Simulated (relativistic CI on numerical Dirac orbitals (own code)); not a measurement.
Calculated at this level of theory: Dirac-Coulomb-Breit CI, KLI orbitals optimised for each configuration, model QED (radiative potential, 1s self-energy scaled to tabulated hydrogen-like ionisation energies up to Z = 110 and extrapolated), unscaled Slater integrals (own radial code, finite nucleus).

The strongest absorption lines from the ground level of an ion, among the configurations computed and to levels below about 985 eV (vacuum wavelength in nm, gf): 1.6984 (0.0085), 2.0225 (0.073), 2.1205 (1.9e-05), 2.1716 (5.9), 2.2586 (0.00029), 2.2617 (1.2), 2.4953 (1.3e-05), 2.5068 (2.8e-05).

Task: Which ion is it?
A. Lv⁵⁸⁺
B. Rg⁵³⁺
C. Lv⁵⁶⁺
D. Lv⁶⁰⁺

Result: A. Lv⁵⁸⁺ has 58 electrons and the ground level 4s²4p⁶4d¹⁰4f¹² ³H6; the strongest line goes to 4s²4p⁶4d⁹4f¹³ ³G°5. The pattern of lines fixes the number of electrons, and along that sequence the line energies rise steadily with the charge (about as its square where n changes within one kind of shell, about linearly where n is kept but much faster in heavy ions where fine structure, which grows about as Z⁴, sets the gap, and irregularly where shells cross), which fixes Z. Configurations outside the model, such as inner-shell arrays, can give stronger lines. At this charge energies of transitions that change n are usually good to better than 1 %, and those within a shell (Δn = 0) to a few per cent.

LS names give the leading component of a level, which can be under half, so a name can repeat, a term be missing and a line seem to break the LS rules.

Time and hardware: the run behind this took 3.9 s (wall time) on one thread (processor not recorded).
